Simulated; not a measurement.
Reactions of `NB[SiH2]N`.

Program: an electronic-structure code. Geometries: PBE0-D4/def2-TZVP. ΔE: electronic, gas phase. CCSD(T)/CBS is the MP2 limit (def2-TZVPP, def2-QZVPP) plus CCSD(T) − MP2 in def2-TZVPP, frozen cores. This one scheme is used for every species. Functionals use def2-TZVPP. B3LYP here is the variant with VWN-RPA as its local correlation; programs differ in this. def2 core potentials past Kr. For Br, Ge, In outer-core shells are correlated without core-valence functions, which leaves a few kJ/mol of doubt a bond. Scalar relativity is left out up to krypton. Each species was taken in one conformer, which may not be the lowest. Close contacts that the SMILES don't draw, and that count in the energies: In···N 2.39 Å in `N[SiH2][NH][InH2]`.

| reaction | B3LYP-D4 (kJ/mol) | CCSD(T)/CBS(def2) (kJ/mol) |
| --- | --- | --- |
| `NB[SiH2]N` + `O[SiH3]` → `NBO[SiH3]` + `N[SiH3]` | -150 | -145 |
| `NB[SiH2]N` + `NB(Cl)O[SiH3]` → `NB[SiH2]Cl` + `NB(N)O[SiH3]` | -62 | -61 |
| `NB[SiH2]N` + `[SiH3][SiH2][GeH3]` → `N[BH][GeH3]` + `N[SiH2][SiH2][SiH3]` | -2 | -3 |
| `NB[SiH2]N` + `N[SiH](O)CBr` → `NBCBr` + `N[SiH2][SiH](N)O` | -28 | -24 |
| `NB[SiH2]N` + `CCN` → `CCNBN` + `N[SiH3]` | -125 | -121 |
| `NB[SiH2]N` + `C=C([SiH3])CF` → `C=C([SiH3])BN` + `N[SiH2]CF` | -53 | -51 |
| `NB[SiH2]N` + `[NH2][InH2]` → `N[SiH2][NH][InH2]` + `BN` | -117 | -131 |
| `NB[SiH2]N` + `N[SiH](N)O` → `N[SiH2]N[SiH](N)O` + `BN` | -113 | -111 |
| `NB[SiH2]N` + `[NH2][GeH2][OH]` → `N[SiH2][O][GeH2][NH2]` + `BN` | -165 | -163 |
| `NB[SiH2]N` + `N[SiH2]S` → `N[SiH2]S[SiH2]N` + `BN` | -111 | -111 |

Largest T1 diagnostic: 0.016, for `[NH2][InH2]`.

Wall-clock times of runs on species here (6 to 15 atoms): PBE0-D4/def2-TZVPP single point (27 runs), 0.6 to 6 s each on 2 to 4 threads, plus one NVIDIA H100 GPU for 3 of the runs; PBE0-D4/def2-TZVP vibrational analysis (20 runs), 9 s to 4.5 min each on 2 to 4 threads. They ran on various AMD EPYC and Arm Neoverse processors (where recorded). Some hosts and some GPUs were shared, so the times are rough. The program was a development build.
